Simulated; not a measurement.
Species: Bh V. Configuration: [Rn] 5f14 6d3.

Method: Dirac Kohn-Sham, PBE, spin-unpolarised, spherical densities, point nucleus; open shells fill j = l - 1/2 first; computed with a radial shooting solver on a logarithmic mesh with Libxc functionals.

Energy parts (eV):
part                       energy
total                 -1139670.20
kinetic                1575064.66
electron-nucleus      -3105277.53
Hartree                 407989.50
exchange-correlation    -17446.83

Orbitals (lengths in bohr, moments of r in powers of bohr):
orbital  occ.  eigenvalue (eV)      <r^2>       <r^4>      <r>
1s1/2       2        -170207.7  0.0001634   8.184e-08  0.01063
2s1/2       2        -33859.82   0.002345  0.00001016  0.04373
2p1/2       2        -32758.53   0.001551   5.511e-06  0.03450
2p3/2       4        -24337.98   0.002705  0.00001446  0.04706
3s1/2       2        -8972.970    0.01541   0.0003646   0.1153
3p1/2       2        -8482.356    0.01362   0.0003008   0.1074
3p3/2       4        -6466.731    0.01962   0.0006036   0.1297
3d3/2       4        -5757.849    0.01444   0.0003670   0.1109
3d5/2       6        -5395.706    0.01597   0.0004403   0.1171
4s1/2       2        -2518.733    0.06965    0.006942   0.2480
4p1/2       2        -2290.376    0.06829    0.006828   0.2445
4p3/2       4        -1726.878    0.09296     0.01250   0.2860
4d3/2       4        -1387.062    0.08907     0.01208   0.2781
4d5/2       6        -1292.238    0.09625     0.01404   0.2894
4f5/2       6        -845.0461    0.08409     0.01204   0.2696
4f7/2       8        -817.7143    0.08729     0.01292   0.2749
5s1/2       2        -648.3500     0.2754      0.1055   0.4960
5p1/2       2        -550.9111     0.2899      0.1187   0.5077
5p3/2       4        -396.0702     0.3936      0.2192   0.5920
5d3/2       4        -258.6222     0.4569      0.3089   0.6346
5d5/2       6        -236.3009     0.4961      0.3650   0.6614
5f5/2       6         -78.8472     0.7892       1.107   0.8188
5f7/2       8         -74.7498     0.8319       1.238   0.8401
6s1/2       2        -138.4140      1.228       2.133    1.050
6p1/2       2        -106.4457      1.454       3.057    1.139
6p3/2       4         -78.0702      2.114       6.489    1.375
6d3/2       3         -43.0916      3.588       19.84    1.780
6d5/2       0         -40.7415      3.951       23.96    1.869

The highest occupied level is 6d3/2 at -43.092 eV. Summed over all electrons, <r^2> = 46.58 bohr^2, which gives a Langevin (diamagnetic) susceptibility term of -36.9 x 10^-6 cm^3/mol. For comparison, the ionisation energy in NIST's Atomic Spectra Database is 49.0 eV (semi-empirical). In exact Kohn-Sham theory the highest level is minus the ionisation energy, but local and semilocal functionals leave it too shallow, through self-interaction and a potential that decays too fast; potentials with the right tail come closer. The density falls to 0.001 e/bohr^3 at r = 3.38 bohr.

Run on one thread of a shared host, so times are rough (Arm Neoverse N1): 0.3 s of CPU time, 0.3 s wall, 15 iterations on 2516 mesh points.

Beside tabulated values, note that spin-unpolarised runs miss the spin-polarisation part of the exchange energy of open shells.
